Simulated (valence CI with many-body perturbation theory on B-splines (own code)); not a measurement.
# Energy levels of No87+

Computed by relativistic CI+MBPT: five valence electrons over a frozen Dirac-Fock core [Ne], a basis of 11 s, 11 p, 10 d, 8 f, 5 g, 2 h functions for each j, with the one-electron correlation potential Σ1 (screened to all orders), the two-electron term Σ2, the three-electron term Σ3, Breit, model QED; selected single and double excitations, second order for the rest, scaled by the run's own slope (own B-spline code, finite nucleus).

No measured spectrum was set against this ion. As an estimate, large intervals hold to a few tenths of a per cent, small ones and those within an open d or f shell to about a per cent. Among the levels kept, up to 3500 cm⁻¹ of a level comes from second order outside the variational space, and about a tenth of that is noise between levels of different J, which matters for small intervals.

Levels 136 to 175 of 175, with energies above the lowest level, (3s^2 3p1/2^2 3p3/2) J=3/2. "Leading %" is the weight of the configuration and term that name the level; weights of strongly mixed levels are sums over their largest components and can fall short. In the jj column 3d3/2^4 stands for four electrons in 3d with j = 3/2. Lifetimes count E1, E2, E3, M1 and M2 decay at the calculated energies, and are blank where another channel may lead or the interval is too uncertain; long ones can be off by a factor of two.

| No. | Configuration | Term | J | E (eV) | Leading % | g | Lifetime | Second component | Leading jj |
| --- | --- | --- | --- | --- | --- | --- | --- | --- | --- |
| 136 | 3s 3p2 3d2 | 4G | 5/2 | 4562.3 | 26 | 0.928 | 12.6 fs | 20 % 3s 3p2 3d2 2F | 3s 3p1/2 3p3/2 3d3/2^2 (94 %) |
| 137 | 3s 3p3 3d | 4D° | 7/2 | 4564.5 | 19 | 1.214 | 43.2 fs | 12 % 3s 3p3 3d 2G° | 3s 3p1/2 3p3/2^2 3d5/2 (73 %) |
| 138 | 3s 3p3 3d | 4D° | 5/2 | 4568.9 | 25 | 1.179 | 35.7 fs | 11 % 3s 3p3 3d 2D° | 3s 3p1/2 3p3/2^2 3d5/2 (72 %) |
| 139 | 3s 3p2 3d2 | 2G | 7/2 | 4569.7 | 26 | 0.946 | 13.5 fs | 24 % 3s 3p2 3d2 4H | 3s 3p1/2 3p3/2 3d3/2^2 (95 %) |
| 140 | 3s 3p2 3d2 | 4D | 5/2 | 4575.2 | 18 | 1.152 | 13.6 fs | 12 % 3s 3p2 3d2 6D | 3s 3p1/2 3p3/2 3d3/2^2 (98 %) |
| 141 | 3p4 3d | 2D | 3/2 | 4576.0 | 22 | 1.114 | 14.0 fs | 9 % 3s 3p2 3d2 4P | 3s 3p1/2 3p3/2 3d3/2^2 (56 %) |
| 142 | 3s 3p2 3d2 | 4D | 3/2 | 4578.5 | 21 | 1.210 | 10.8 fs | 14 % 3s 3p2 3d2 6D | 3s 3p1/2 3p3/2 3d3/2^2 (87 %) |
| 143 | 3s 3p3 3d | 2D° | 5/2 | 4584.0 | 39 | 1.192 | 69.1 fs | 22 % 3s 3p3 3d 4P° | 3s 3p1/2 3p3/2^2 3d5/2 (92 %) |
| 144 | 3s 3p2 3d2 | 2D | 5/2 | 4588.2 | 25 | 1.291 | 18.6 fs | 17 % 3s 3p2 3d2 4P | 3s 3p1/2 3p3/2 3d3/2^2 (96 %) |
| 145 | 3s 3p3 3d | 4D° | 7/2 | 4588.4 | 37 | 1.204 | 15.8 fs | 12 % 3s 3p3 3d 2F° | 3s 3p1/2 3p3/2^2 3d5/2 (92 %) |
| 146 | 3s 3p2 3d2 | 4P | 1/2 | 4589.9 | 21 | 1.819 | 8.22 fs | 20 % 3s 3p2 3d2 6D | 3s 3p1/2 3p3/2 3d3/2^2 (80 %) |
| 147 | 3s 3p3 3d | 2P° | 3/2 | 4590.9 | 22 | 1.090 | 62.7 fs | 14 % 3s 3p3 3d 2D° | 3s 3p1/2 3p3/2^2 3d5/2 (76 %) |
| 148 | 3s 3p3 3d | 2F° | 7/2 | 4591.1 | 41 | 1.197 | 33.2 fs | 19 % 3s 3p3 3d 4F° | 3s 3p1/2 3p3/2^2 3d5/2 (87 %) |
| 149 | 3s 3p2 3d2 | 4D | 7/2 | 4592.7 | 10 | 1.151 | 8.25 fs | 10 % 3p4 3d 2F | 3s 3p1/2 3p3/2 3d3/2^2 (71 %) |
| 150 | 3s 3p3 3d | 2D° | 5/2 | 4595.7 | 30 | 1.084 | 37.7 fs | 23 % 3s 3p3 3d 2F° | 3s 3p1/2 3p3/2^2 3d5/2 (83 %) |
| 151 | 3s 3p3 3d | 2S° | 1/2 | 4600.1 | 20 | 1.214 | 44.6 fs | 19 % 3s 3p3 3d 4D° | 3s 3p1/2 3p3/2^2 3d5/2 (65 %) |
| 152 | 3s 3p3 3d | 2P° | 3/2 | 4611.7 | 21 | 1.118 | 24.5 fs | 21 % 3s 3p3 3d 2D° | 3s 3p1/2 3p3/2^2 3d5/2 (83 %) |
| 153 | 3s2 3d3 | 2D | 3/2 | 4612.0 | 12 | 0.956 | 9.48 fs | 10 % 3s2 3d3 4F | 3s 3p1/2 3p3/2 3d3/2^2 (56 %) |
| 154 | 3s 3p3 3d | 2D° | 3/2 | 4618.6 | 21 | 1.198 | 20.8 fs | 11 % 3s 3p3 3d 2P° | 3s 3p1/2 3p3/2^2 3d5/2 (75 %) |
| 155 | 3s 3p3 3d | 4D° | 5/2 | 4619.0 | 13 | 1.132 | 17.3 fs | 12 % 3s 3p3 3d 2D° | 3s 3p1/2 3p3/2^2 3d5/2 (72 %) |
| 156 | 3s2 3p 3d2 | 4G° | 9/2 | 4621.8 | 44 | 1.136 | 11.6 fs | 22 % 3s 3p3 3d 2G° | 3s^2 3p3/2 3d3/2 3d5/2 (67 %) |
| 157 | 3s 3p2 3d2 | 2P | 1/2 | 4622.2 | 37 | 1.138 | 8.36 fs | 21 % 3s 3p2 3d2 4D | 3s 3p1/2 3p3/2 3d3/2^2 (99 %) |
| 158 | 3s2 3p 3d2 | 2H° | 11/2 | 4623.2 | 73 | 1.113 | 23.9 fs | 24 % 3s2 3p 3d2 4G° | 3s^2 3p3/2 3d3/2 3d5/2 (96 %) |
| 159 | 3s2 3p 3d2 | 4F° | 7/2 | 4634.5 | 26 | 1.196 | 9.15 fs | 18 % 3s 3p3 3d 2F° | 3s^2 3p3/2 3d3/2 3d5/2 (61 %) |
| 160 | 3s2 3p 3d2 | 2G° | 7/2 | 4638.1 | 39 | 1.081 | 18.7 fs | 19 % 3s2 3p 3d2 4D° | 3s^2 3p3/2 3d3/2 3d5/2 (92 %) |
| 161 | 3s2 3p 3d2 | 4D° | 5/2 | 4642.1 | 40 | 1.237 | 13.5 fs | 11 % 3s2 3p 3d2 4P° | 3s^2 3p3/2 3d3/2 3d5/2 (74 %) |
| 162 | 3s2 3p 3d2 | 4P° | 5/2 | 4642.7 | 30 | 1.209 | 12.3 fs | 16 % 3s2 3p 3d2 2D° | 3s^2 3p3/2 3d3/2 3d5/2 (75 %) |
| 163 | 3s 3p2 3d2 | 2F | 5/2 | 4642.8 | 29 | 0.964 | 6.09 fs | 18 % 3s 3p2 3d2 4G | 3s 3p1/2 3p3/2 3d3/2^2 (88 %) |
| 164 | 3s 3p2 3d2 | 2D | 3/2 | 4647.4 | 15 | 0.908 | 7.25 fs | 12 % 3s 3p2 3d2 4F | 3s 3p1/2 3p3/2 3d3/2^2 (82 %) |
| 165 | 3s2 3p 3d2 | 4D° | 3/2 | 4648.0 | 22 | 1.086 | 10.9 fs | 18 % 3s2 3p 3d2 2D° | 3s^2 3p3/2 3d3/2 3d5/2 (67 %) |
| 166 | 3s 3p2 3d2 | 2P | 1/2 | 4651.9 | 31 | 1.074 | 6.62 fs | 22 % 3s 3p2 3d2 4D | 3s 3p1/2 3p3/2 3d3/2^2 (90 %) |
| 167 | 3s2 3p 3d2 | 2S° | 1/2 | 4657.5 | 21 | 1.511 | 8.96 fs | 20 % 3s 3p3 3d 2S° | 3s^2 3p3/2 3d3/2 3d5/2 (58 %) |
| 168 | 3s2 3p 3d2 | 2G° | 7/2 | 4667.3 | 32 | 1.095 | 11.2 fs | 15 % 3s2 3p 3d2 2F° | 3s^2 3p3/2 3d3/2 3d5/2 (77 %) |
| 169 | 3s2 3p 3d2 | 2G° | 9/2 | 4670.6 | 59 | 1.071 | 13.5 fs | 16 % 3s2 3p 3d2 2H° | 3s^2 3p3/2 3d3/2 3d5/2 (84 %) |
| 170 | 3s2 3p 3d2 | 4D° | 5/2 | 4676.8 | 30 | 1.169 | 10.4 fs | 19 % 3s2 3p 3d2 2D° | 3s^2 3p3/2 3d3/2 3d5/2 (70 %) |
| 171 | 3s2 3p 3d2 | 2D° | 3/2 | 4679.9 | 47 | 0.975 | 14.6 fs | 10 % 3s2 3p 3d2 4P° | 3s^2 3p3/2 3d3/2 3d5/2 (86 %) |
| 172 | 3s2 3p 3d2 | 4S° | 3/2 | 4688.5 | 23 | 1.313 | 8.57 fs | 13 % 3s 3p3 3d 2P° | 3s^2 3p3/2 3d3/2 3d5/2 (62 %) |
| 173 | 3s2 3p 3d2 | 2P° | 1/2 | 4690.2 | 69 | 0.625 | 17.5 fs | 19 % 3s2 3p 3d2 4D° | 3s^2 3p3/2 3d3/2 3d5/2 (92 %) |
| 174 | 3s2 3p 3d2 | 2F° | 5/2 | 4693.5 | 63 | 0.915 | 12.0 fs | 12 % 3s2 3p 3d2 2D° | 3s^2 3p3/2 3d3/2 3d5/2 (79 %) |
| 175 | 3s2 3d3 | 2D | 3/2 | 4713.9 | 26 | 0.810 | 4.66 fs | 22 % 3s2 3d3 4F | 3s^2 3d3/2^3 (59 %) |

Where two levels of one J and parity lie close, their mixing, g and order are uncertain.

Time and hardware: a run of the calculation behind this took 2.4 min on one thread of Arm Neoverse V1. The host was shared with other jobs.
